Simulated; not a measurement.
Reactions of CH₇AlGe, SMILES `[CH3][AlH][GeH3]`.

Isolated molecules relaxed with PBE0-D4/def2-TZVP; ΔE leaves out vibrations. CCSD(T)/CBS adds triple-zeta CCSD(T) − MP2 to the extrapolated MP2 energy (def2 sets, frozen cores). This one scheme is used for every species. For Ge outer-core shells are correlated without core-valence functions, which leaves a few kJ/mol of doubt a bond. Scalar relativity is left out up to krypton. Each species was taken in one conformer, which may not be the lowest.

(1) Order these by ΔE at CCSD(T)/CBS, lowest first. (An estimate is asked.)
A. `[CH3][AlH][GeH3]` + H₂O → `[CH3][AlH][OH]` + GeH₄
B. `[CH3][AlH][GeH3]` + `CS[SiH3]` → `CS[SiH2][GeH3]` + `[CH3][AlH2]`
C. `[CH3][AlH][GeH3]` + `[CH3][AlH][SH]` → `[CH3][AlH][S][GeH3]` + `[CH3][AlH2]`
D. `[CH3][AlH][GeH3]` + `[SiH3]N[SiH3]` → `[CH3][AlH][N]([SiH3])[SiH3]` + GeH₄
E. `[CH3][AlH][GeH3]` + `[SH][GeH3]` → `[CH3][AlH][S][GeH3]` + GeH₄
F. `[CH3][AlH][GeH3]` + `O[SiH](O)F` → `O[SiH](F)[O][GeH3]` + `[CH3][AlH2]`
G. `[CH3][AlH][GeH3]` + `C[SiH2][NH][AlH2]` → `C[SiH2][N](C)[AlH2]` + `[AlH2][GeH3]`

Largest T1 diagnostic: 0.012, for `[AlH2][GeH3]`.

## Answers

(1) A (-113.2 kJ/mol), E (-103.5 kJ/mol), D (-83.4 kJ/mol), C (-17.1 kJ/mol), F (-6.2 kJ/mol), B (+12.5 kJ/mol), G (+92.7 kJ/mol).

Wall-clock times of runs on species here: PBE0-D4/def2-TZVP vibrational analysis (14 runs), 0.8 s to 2.8 min each. They ran on 2 to 4 threads of various Arm Neoverse and Intel Xeon processors (where recorded). Some shared hosts; development build.
